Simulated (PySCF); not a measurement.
**C2H9FGeOSi**

The system: C2H9FGeOSi, a small molecule; neutral, singlet. The structure, one conformer, was relaxed in the gas phase by PBE0-D3(BJ)/def2-SVP. No frequency run checks that it is a minimum.

SMILES: CC(F)([SiH3])[O][GeH3]

```xyz
15

C     0.039   -0.399   -0.131
Si    0.431   -1.854    1.068
C     0.963   -0.254   -1.319
O     0.001    0.746    0.638
Ge   -1.227    2.039    0.347
F    -1.251   -0.635   -0.642
H    -0.628   -1.889    2.116
H     0.451   -3.149    0.321
H     1.768   -1.625    1.691
H     0.625    0.585   -1.948
H     0.969   -1.170   -1.927
H     1.985   -0.044   -0.974
H    -0.691    3.185    1.214
H    -1.254    2.422   -1.143
H    -2.602    1.560    0.831
```
(Å; atoms numbered from 1)

Shieldings: GIAO PBE0/pcSseg-1. Shifts are against computed references at the same level: C TMS (σ 184.4 ppm), H TMS (σ 31.27 ppm), Si TMS (σ 352.0 ppm). Core levels by delta-SCF with SCAN, pcX-2 on the ionised atom and pcseg-1 elsewhere, spin-free X2C (2p3/2 is the spin-free 2p value less a third of a first-order spin-orbit splitting); from the vacuum level, for chosen atoms.

(1) Give the NMR and core-level values of the distinct atoms.

(2) Which of C1, C3 holds its core electrons tightest, and by how much against the loosest?

(3) By CAM-B3LYP/def2-SVPD (TDDFT singlets, Tamm-Dancoff triplets, ionisation by delta-SCF), where does absorption start, and what does vertical ionisation take?

Answers

(1) 
```json
{"atoms": "C1", "bonded to": "1 C + 1 F + 1 O + 1 Si", "σ (ppm)": "65.1", "δ (ppm)": "119.3", "core level (eV)": "1s 293.67"}
{"atoms": "Si2", "bonded to": "1 C + 3 H", "σ (ppm)": "415.2", "δ (ppm)": "-63.2", "core level (eV)": "2p3/2 106.66"}
{"atoms": "C3", "bonded to": "1 C + 3 H", "σ (ppm)": "157.3", "δ (ppm)": "27.1", "core level (eV)": "1s 290.84"}
{"atoms": "O4", "bonded to": "1 C + 1 Ge", "σ (ppm)": "245.2", "δ (ppm)": "-", "core level (eV)": "1s 537.80"}
{"atoms": "Ge5", "bonded to": "1 O + 3 H", "σ (ppm)": "1440.4", "δ (ppm)": "-", "core level (eV)": "-"}
{"atoms": "F6", "bonded to": "1 C", "σ (ppm)": "292.8", "δ (ppm)": "-", "core level (eV)": "1s 691.97"}
{"atoms": "H7 H8 H9", "bonded to": "1 Si", "σ (ppm)": "27.35", "δ (ppm)": "3.92", "core level (eV)": "-"}
{"atoms": "H10 H11 H12", "bonded to": "1 C", "σ (ppm)": "29.74", "δ (ppm)": "1.53", "core level (eV)": "-"}
{"atoms": "H13 H14 H15", "bonded to": "1 Ge", "σ (ppm)": "26.21", "δ (ppm)": "5.06", "core level (eV)": "-"}
```

Values are those of this one static structure, with the three H of a rotating XH3 group averaged; atoms that internal rotation interchanges would show their mean in an NMR spectrum.

(2) C1 (bonded to 1 C + 1 F + 1 O + 1 Si), by 2.82 eV over C3 (bonded to 1 C + 3 H).

(3) The lowest singlet lies at 6.68 eV (f 0.037), the strongest of the first 6 at 8.03 eV (f 0.206), the lowest triplet at 6.30 eV; vertical ionisation takes 9.57 eV.

Shieldings and excitations lack spin-orbit coupling, which matters at and next to atoms heavier than Zn.

Run times: 3 timed runs behind this (inputs of 15 atoms) needed 28 s to 1.8 min of wall time each, on one thread of Arm Neoverse V1. Of these: PBE0/pcSseg-1 NMR shielding, 28 s; TDDFT CAM-B3LYP/def2-SVPD, 1.8 min. Each time covers all that its run computed. The hosts were shared with other jobs.
